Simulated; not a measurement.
Reactions of `C[SiH2][NH][ZnH]`.

Isolated molecules relaxed with PBE0-D4/def2-TZVP; ΔE leaves out vibrations. CCSD(T)/CBS is the MP2 limit (def2-TZVPP, def2-QZVPP) plus CCSD(T) − MP2 in def2-TZVPP, frozen cores. This one scheme is used for every species. Functionals use def2-TZVPP. For Ge, Ti outer-core shells are correlated without core-valence functions, which leaves a few kJ/mol of doubt a bond. Scalar relativity is left out up to krypton. Each species was taken in one conformer, which may not be the lowest.

```csv
reaction,PBE-D4 (eV)
`C[SiH2][NH][ZnH]` → `N[CH]([SiH3])[ZnH]`,1.98
`C[SiH2][NH][ZnH]` + `[NH2][GeH3]` → `C[SiH2][NH][GeH3]` + `[NH2][ZnH]`,0.08
`C[SiH2][NH][ZnH]` → `C[SiH2][Zn][NH2]`,0.31
`C[SiH2][NH][ZnH]` + `OB(O)S` → `C[SiH2]SB(O)O` + `[NH2][ZnH]`,-0.13
`C[SiH2][NH][ZnH]` + `COC(C)=O` → `C[SiH2]OC(C)=O` + `C[NH][ZnH]`,-0.14
`C[SiH2][NH][ZnH]` + `O[SiH2]O[SiH2]F` → `F[SiH2][O][ZnH]` + `C[SiH2]N[SiH2]O`,0.04
`C[SiH2][NH][ZnH]` + CH₃SH → `C[S][ZnH]` + `C[SiH2]N`,-0.50
`C[SiH2][NH][ZnH]` + H₂O → `O[SiH2][NH][ZnH]` + CH₄,-1.10
`C[SiH2][NH][ZnH]` → `C[SiH]` + `[NH2][ZnH]`,3.03
`C[SiH2][NH][ZnH]` + `[SH][Ti]([Cl])([Cl])[Cl]` → `C[SiH2][S][Ti]([Cl])([Cl])[Cl]` + `[NH2][ZnH]`,-0.24
```

Task: Give the CCSD(T)/CBS values in the same order. (Estimate.)

Result: The calculation gave: 2.23, 0.07, 0.48, -0.04, -0.14, 0.06, -0.46, -1.19, 3.14, -0.18 eV.

Largest T1 diagnostic: 0.026, for `[SH][Ti]([Cl])([Cl])[Cl]`, so its coupled-cluster energy is less sure.

Wall-clock times of runs on species here (3 to 14 atoms): PBE-D4/def2-TZVPP single point (23 runs), 0.25 to 6.5 s each on 2 to 4 threads, plus one NVIDIA H100 GPU for 4 of the runs; PBE0-D4/def2-TZVP vibrational analysis (18 runs), 0.8 s to 4.9 min each on 2 to 4 threads, plus one NVIDIA H100 GPU for one of the runs. They ran on various AMD EPYC, Arm Neoverse and Intel Xeon processors (where recorded). Some hosts and some GPUs were shared with other jobs. The program was a development build.
